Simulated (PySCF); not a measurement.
## Peak assignment

Molfile (atoms numbered from 1):
```
C5H6O2
     RDKit          3D

 13 13  0  0  0  0  0  0  0  0999 V2000
   -2.2408    0.1340   -0.5793 O   0  0  0  0  0  0  0  0  0  0  0  0
   -1.5893   -0.3323    0.5734 C   0  0  0  0  0  0  0  0  0  0  0  0
   -0.1098   -0.2006    0.5051 C   0  0  0  0  0  0  0  0  0  0  0  0
    0.9306   -1.0831    0.4745 C   0  0  0  0  0  0  0  0  0  0  0  0
    2.1211   -0.2972    0.3609 C   0  0  0  0  0  0  0  0  0  0  0  0
    1.7094    1.0002    0.3247 C   0  0  0  0  0  0  0  0  0  0  0  0
    0.3645    1.0673    0.4167 O   0  0  0  0  0  0  0  0  0  0  0  0
   -1.9575    1.0441   -0.7193 H   0  0  0  0  0  0  0  0  0  0  0  0
   -1.9588    0.1828    1.4840 H   0  0  0  0  0  0  0  0  0  0  0  0
   -1.8363   -1.3976    0.6853 H   0  0  0  0  0  0  0  0  0  0  0  0
    0.8536   -2.1671    0.5224 H   0  0  0  0  0  0  0  0  0  0  0  0
    3.1479   -0.6524    0.3089 H   0  0  0  0  0  0  0  0  0  0  0  0
    2.2345    1.9481    0.2409 H   0  0  0  0  0  0  0  0  0  0  0  0
  1  2  1  0
  2  3  1  0
  3  4  2  0
  4  5  1  0
  5  6  2  0
  6  7  1  0
  7  3  1  0
  1  8  1  0
  2  9  1  0
  2 10  1  0
  4 11  1  0
  5 12  1  0
  6 13  1  0
M  END
```

- B97-2/pcSseg-2 with gauge-including orbitals
- geometry: PBE0-D3(BJ)/def2-SVP
- J couplings at B3LYP/pcJ-1 (without the spin–dipole term)
- program: PySCF 2.14
- isolated molecule, fast rotation and ring inversion assumed for equivalent nuclei, non-relativistic Hamiltonian, single conformer

Scale: TMS for 13C (σref 183.46), 1H (σref 31.36) (reference shieldings calculated alike).

**Question.** Assign these signals to the numbered atoms. 13C{1H} NMR (computed): δ 162.5 (C), 147.1 (CH), 116.9 (CH), 112.9 (CH), 61.6 (CH2).

**Answer.** 
162.5 → C3, substituted aromatic carbon next to the ring oxygen
147.1 → C6, aromatic CH next to the ring oxygen
116.9 → C5, aromatic CH
112.9 → C4, aromatic CH
61.6 → C2, sp3 CH2 bonded to O, on an aromatic ring: deshielded by the electronegative neighbour

**Question.** Assign these signals to the numbered atoms. 1H NMR (600 MHz, computed): δ 7.48 (d, J = 2.3 Hz, 1H), 6.50 (dd, J = 3.6, 2.3 Hz, 1H), 6.35 (d, J = 3.6 Hz, 1H), 4.49 (s, 2H), 0.83 (br s, 1H).

**Answer.** 
| δ (ppm) | atoms | environment | reason |
| --- | --- | --- | --- |
| 7.48 | H13 | hydrogen on an aromatic CH next to the ring oxygen | aromatic region |
| 6.50 | H12 | hydrogen on an aromatic CH | the ring current deshields protons in the ring plane |
| 6.35 | H11 | hydrogen on an aromatic CH | – |
| 4.49 | H9/H10 | hydrogen on an sp3 CH2 bonded to O, on an aromatic ring | its carbon carries O, which withdraws density |
| 0.83 | H8 | hydrogen on an alcohol oxygen | labile proton, position sensitive to the medium |

OH and NH positions are those of a molecule without intermolecular hydrogen bonds; in solution they move with solvent, concentration and temperature, and exchange usually removes their couplings. Splittings below 1 Hz are ignored in the labels, and close J values are merged. Unscaled 3J(H,H) at this level run about 10 % above measured values. Shifts are as computed. Against solution values, carbons near 30 ppm lie about +4 ppm off and those near 130 ppm about +7 ppm. Of 1211 compounds with measured shifts, 218 miss one by over three times the rms of a fit or turn the order of signals round; such compounds aren't used in these exercises. Couplings to exchangeable protons are dropped.

Wall time of the runs with 13 atoms in the input: B3LYP/pcJ-1 indirect spin-spin coupling, 27 s; B97-2/pcSseg-2 NMR shielding, 40 s. They ran on one thread (processor not recorded). The times give a sense of scale, and aren't a controlled comparison.
